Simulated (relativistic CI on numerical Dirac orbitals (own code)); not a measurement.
## Inner-shell lines of Ru XXVIII

Computed by Dirac-Coulomb-Breit CI, KLI orbitals optimised for each configuration, model QED, unscaled Slater integrals (own radial code, finite nucleus).

Configuration list (outside the closed core 1s2 2s2): 2p6 3s2 3p5, 2p5 3s2 3p5 3d, 2p5 3s2 3p5 4s, 2p5 3s2 3p5 4d, 2p5 3s 3p6 4d, 2p5 3s 3p6 4s, 2p6 3s 3p6. Levels of other configurations are missing.

The table holds the strongest lines. The upper levels have an inner-shell vacancy. Auger decay, open to those above the ionisation limit, is not computed, and radiative decays to configurations outside the model are missing too. Absolute energies can be off by a few tenths of a per cent, so close lines can change order. LS names give the leading component, which can be well under half, for lower levels too. Brackets number the levels in order of energy.

```csv
λ (Å),Upper,Lower,A (s⁻¹),gA (s⁻¹)
4.53666,2p5 3s2 3p5 3d 2D_5/2 [25],2p6 3s2 3p5 2P°_3/2 [1],6.68e+13,4.01e+14
4.53461,2p5 3s2 3p5 3d 2S_1/2 [26],2p6 3s2 3p5 2P°_3/2 [1],1.26e+14,2.51e+14
4.53043,2p5 3s2 3p5 3d 2P_1/2 [41],2p6 3s2 3p5 2P°_1/2 [2],1.13e+14,2.26e+14
4.52898,2p5 3s2 3p5 3d 4D_3/2 [27],2p6 3s2 3p5 2P°_3/2 [1],4.67e+13,1.87e+14
4.52287,2p5 3s2 3p5 3d 2D_3/2 [42],2p6 3s2 3p5 2P°_1/2 [2],1.53e+14,6.10e+14
4.51987,2p5 3s2 3p5 3d 2D_5/2 [31],2p6 3s2 3p5 2P°_3/2 [1],9.25e+13,5.55e+14
4.51691,2p5 3s2 3p5 3d 2D_3/2 [33],2p6 3s2 3p5 2P°_3/2 [1],1.17e+14,4.67e+14
4.51149,2p5 3s2 3p5 3d 2D_5/2 [34],2p6 3s2 3p5 2P°_3/2 [1],3.65e+13,2.19e+14
4.51041,2p5 3s2 3p5 3d 2S_1/2 [44],2p6 3s2 3p5 2P°_1/2 [2],8.22e+13,1.64e+14
4.50994,2p5 3s2 3p5 3d 2P_3/2 [45],2p6 3s2 3p5 2P°_1/2 [2],4.20e+13,1.68e+14
4.34683,2p5 3s2 3p5 3d 4P_1/2 [52],2p6 3s2 3p5 2P°_3/2 [1],1.29e+14,2.57e+14
4.33759,2p5 3s2 3p5 3d 2D_5/2 [55],2p6 3s2 3p5 2P°_3/2 [1],4.23e+13,2.54e+14
4.33496,2p5 3s2 3p5 3d 2P_3/2 [56],2p6 3s2 3p5 2P°_3/2 [1],1.13e+14,4.53e+14
4.33411,2p5 3s2 3p5 3d 2D_5/2 [57],2p6 3s2 3p5 2P°_3/2 [1],1.05e+14,6.30e+14
4.33369,2p5 3s2 3p5 3d 2D_3/2 [65],2p6 3s2 3p5 2P°_1/2 [2],1.32e+14,5.29e+14
4.30562,2p5 3s2 3p5 3d 2P_1/2 [68],2p6 3s2 3p5 2P°_1/2 [2],9.83e+13,1.97e+14
3.64949,2p5 3s 3p6 4d 2P°_3/2 [157],2p6 3s 3p6 2S_1/2 [3],6.57e+13,2.63e+14
3.64649,2p5 3s2 3p5 4d 2D_3/2 [129],2p6 3s2 3p5 2P°_1/2 [2],6.57e+13,2.63e+14
3.64381,2p5 3s2 3p5 4d 2D_5/2 [104],2p6 3s2 3p5 2P°_3/2 [1],3.62e+13,2.17e+14
3.5156,2p5 3s2 3p5 4d 2F_5/2 [159],2p6 3s2 3p5 2P°_3/2 [1],3.11e+13,1.87e+14
```

Time and hardware: the calculation behind this took 0.32 s of wall time on one thread (processor not recorded).
